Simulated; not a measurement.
Results of a calculation; reference values are marked as such.
Sn4+, configuration [Ar] 3d10 4s1 4p6 4d10 4f1 (not the ground configuration). Level of theory: scalar-relativistic Kohn-Sham, LDA (Slater exchange, Perdew-Wang correlation), spin-unpolarised, spherical densities, point nucleus (a radial shooting solver on a logarithmic mesh with Libxc functionals).

Normalised radial functions P(r) = r R(r), r in bohr:

r              3p       4p      4f
0.001787   0.0064   0.0028  0.0000
0.002753   0.0137   0.0060  0.0000
0.00424    0.0293   0.0128  0.0000
0.006531   0.0621   0.0272  0.0000
0.01014    0.1306   0.0572  0.0000
0.01562    0.2597   0.1137  0.0000
0.02406    0.4805   0.2099  0.0001
0.03706    0.7884   0.3426  0.0003
0.05709    1.0503   0.4493  0.0011
0.08794    0.9123   0.3675  0.0046
0.1355    -0.0007  -0.0628  0.0162
0.2086    -1.3540  -0.6100  0.0490
0.3214    -1.8735  -0.4920  0.1214
0.495     -1.0919   0.5357  0.2412
0.7625    -0.2499   1.2310  0.3815
1.184     -0.0156   0.7899  0.5063
1.824     -0.0002   0.1953  0.5903
2.809     0.0000   0.0147  0.5433
4.327     0.0000   0.0002  0.2943
6.665     0.0000   0.0000  0.0591

3p: eigenvalue -753.96 eV, 1 radial node at r = 0.135 bohr, <r> = 0.338 bohr, 90 % of the charge inside 0.508 bohr. 4p: eigenvalue -141.46 eV, 2 radial nodes at r = 0.129, 0.405 bohr, <r> = 0.873 bohr, 90 % of the charge inside 1.28 bohr. 4f: eigenvalue -21.034 eV, 0 radial nodes, <r> = 2.47 bohr, 90 % of the charge inside 4.02 bohr.

Timing: the calculation behind this needed 0.11 s of wall time on one thread (processor not recorded).
